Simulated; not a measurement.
Lr4+, configuration [Rn] 5f13 (the NIST ground configuration). All-electron calculation, Dirac Kohn-Sham, LDA (Slater exchange, Perdew-Wang correlation), spin-unpolarised, spherical densities, finite nucleus; open shells fill j = l - 1/2 first; Fermi nuclear charge, rms radius 5.95 fm (estimated from 0.836 A^(1/3) + 0.57 fm). Program: a radial shooting solver on a logarithmic mesh with Libxc functionals.

Normalised radial functions P(r) = r R(r) (large component), r in bohr:

| r | 5d5/2 | 6s1/2 |
|---|---|---|
| 0.002428 | 0.0003 | 0.1490 |
| 0.003239 | 0.0008 | 0.1583 |
| 0.004354 | 0.0017 | 0.1587 |
| 0.005807 | 0.0038 | 0.1447 |
| 0.007808 | 0.0084 | 0.1089 |
| 0.01041 | 0.0178 | 0.0483 |
| 0.01389 | 0.0366 | -0.0371 |
| 0.01867 | 0.0737 | -0.1377 |
| 0.02491 | 0.1380 | -0.2157 |
| 0.03349 | 0.2442 | -0.2230 |
| 0.04466 | 0.3847 | -0.1128 |
| 0.06005 | 0.5287 | 0.1084 |
| 0.08009 | 0.5718 | 0.3011 |
| 0.1077 | 0.3768 | 0.2608 |
| 0.1436 | -0.0967 | -0.0810 |
| 0.1931 | -0.6484 | -0.4261 |
| 0.2575 | -0.7698 | -0.2714 |
| 0.3462 | -0.1502 | 0.3491 |
| 0.4618 | 0.8210 | 0.6232 |
| 0.6209 | 1.3818 | 0.0256 |
| 0.8281 | 1.1719 | -0.8347 |
| 1.113 | 0.6081 | -1.1252 |
| 1.485 | 0.2038 | -0.7857 |
| 1.996 | 0.0390 | -0.3211 |
| 2.663 | 0.0041 | -0.0770 |
| 3.58 | 0.0002 | -0.0087 |
| 4.775 | 0.0000 | -0.0004 |

5d5/2: eigenvalue -194.53 eV, 2 radial nodes at r = 0.137, 0.363 bohr, <r> = 0.713 bohr, 90 % of the charge inside 1.03 bohr. 6s1/2: eigenvalue -112.87 eV, 5 radial nodes at r = 0.0124, 0.0525, 0.136, 0.296, 0.626 bohr, <r> = 1.16 bohr, 90 % of the charge inside 1.64 bohr.

Timing: the run behind this took 0.21 s (wall time) on one thread (processor not recorded).
